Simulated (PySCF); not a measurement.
The same groups moved round the core (benzothiophene chloro+silyl). Isolated molecules, 0 K electronic values unless said otherwise. Strings in code marks are SMILES.

Calculation: PBE-D3(BJ)/def2-TZVP // PBE0-D3(BJ)/def2-SVP in PySCF. All candidates: neutral, multiplicity 1. Excitations are Tamm–Dancoff values on a coarser integration grid. The basis has no diffuse functions, so Rydberg states are missing or too high.

| Property | Result |
|---|---|
| dipole moment | 1.30 D |
| HOMO–LUMO gap | 3.48 eV |
| T1 excitation (TDA) | 3.13 eV |

Problem. Which member has these values?
A) `[SiH3]c1cc2ccsc2cc1Cl`
B) `[SiH3]c1c(Cl)ccc2ccsc12`
C) `[SiH3]c1cc(Cl)c2ccsc2c1`
D) `[SiH3]c1cc(Cl)cc2ccsc12`

Solution. C, `[SiH3]c1cc(Cl)c2ccsc2c1`. The others give `[SiH3]c1c(Cl)ccc2ccsc12`: 2.22 D, 3.50 eV, 3.13 eV; `[SiH3]c1cc(Cl)cc2ccsc12`: 1.74 D, 3.54 eV, 3.20 eV; `[SiH3]c1cc2ccsc2cc1Cl`: 2.28 D, 3.62 eV, 3.20 eV
